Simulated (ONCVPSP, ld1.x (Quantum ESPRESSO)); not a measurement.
# Hardness and transferability of assorted potentials

Generated with ld1.x 7.5 (TM, RRKJ, ultrasoft, PAW), atompaw 4.2 or ONCVPSP 4.0.1. The cutoff is in Ry: for ld1.x and atompaw files where the sum of valence levels is converged to 10 mRy in a Bessel basis, for ONCV files where the hardest occupied wave has 1 mHa per electron of residual kinetic energy. The error is the largest all-electron minus pseudo excitation energy over each file’s own test configurations (ionisations up to +4, promotions, holes and added fractions of an electron), all of which were solved. The labels leave out finer settings (local radius, basis sizes, second energies), which also bear on the numbers. Spin-polarised tests are not counted. The rows are a selection from randomly drawn settings: files with unsolved tests, undetermined cutoffs or missed reference levels are left out.

A true bound ghost makes a file unfit for plane-wave use even where its test errors are small: the radial tests pick states by their node count and pass the ghost by.

| element | potential | cutoff (Ry) | largest error (meV) | bound ghosts |
| --- | --- | --- | --- | --- |
| He | ONCV, PBE, scalar-relativistic, rc 0.50/0.50 (sp), local smoothed, core correction no, reference 1s2, qcut 15.4/16.4, projectors 2/2 | 174 | +3.0 | none |
| C | ONCV, PBE, fully relativistic, rc 1.20/2.30/2.05 (spd), local smoothed, core correction yes, reference 2s1.5 2p2.5, qcut 4.5/7.1/5.4, projectors 2/2/2 | 117 | +476 | none |
| N | ONCV, PBE, non-relativistic, rc 1.10/1.25 (sp), local smoothed, core correction no, reference 2s2 2p1.5, qcut 5.4/9.9, projectors 2/2 | 116 | +93 | none |
| Sb | ONCV, LDA (Perdew-Wang 92), scalar-relativistic, rc 1.50/1.55/1.15/1.50 (spdf), local smoothed, core correction no, reference 4s2 4p6 4d10 5s2 5p3, qcut 10.1/7.8/11.1/6.9, projectors 2/3/3/2 | 93 | -102 | none |
| Sb | ONCV, PBE, scalar-relativistic, rc 1.15/1.15/0.95/1.10 (spdf), local d, core correction yes, reference 4s2 4p6 4d10 5s2 5p3, qcut 9.7/10/9.3/10.6, projectors 2/3/0/3 | 97 | -110 | none |
| W | ONCV, PBE, fully relativistic, rc 1.80/1.30/2.00 (spd), local smoothed, core correction yes, reference 5s2 5p6 5d4 6s2, qcut 5.7/6.2/9, projectors 2/2/2 | 193 | -55 | none |
| Au | ONCV, Wu-Cohen, scalar-relativistic, rc 1.50/1.55/1.50 (spd), local smoothed, core correction no, reference 5s2 5p6 5d9, qcut 8.1/8.9/7, projectors 2/2/1 | 52 | +9.0 | none |
| Pa | ONCV, PBEsol, fully relativistic, rc 2.50/2.00/1.40/1.95 (spdf), local smoothed, core correction yes, reference 5d10 5f2 6s2 6p6 6d1, qcut 4.2/3.5/11.7/7.8, projectors 2/2/2/1 | 90 | +101 | s |
| Pu | ONCV, PBE, scalar-relativistic, rc 2.30/2.00/2.45/1.35 (spdf), local smoothed, core correction no, reference 5f6 6s2 6p6 7s1.5, qcut 5.6/4.5/4/12.7, projectors 2/2/2/2 | 113 | +53 | s |

(1) Fill in the row for Te: PAW, LDA (PZ), scalar-relativistic, rc 1.35/1.55/1.55 (spd), local smoothed, core correction yes, reference 4s2 4p6 4d10 5s2 5p3.75.

Results:

(1) cutoff 70 Ry, largest error -56 meV, bound ghosts: none.

Run times: 10 timed runs behind this took 2.4 to 11 s of wall time each (median 7.3 s), on one thread (processor not recorded).
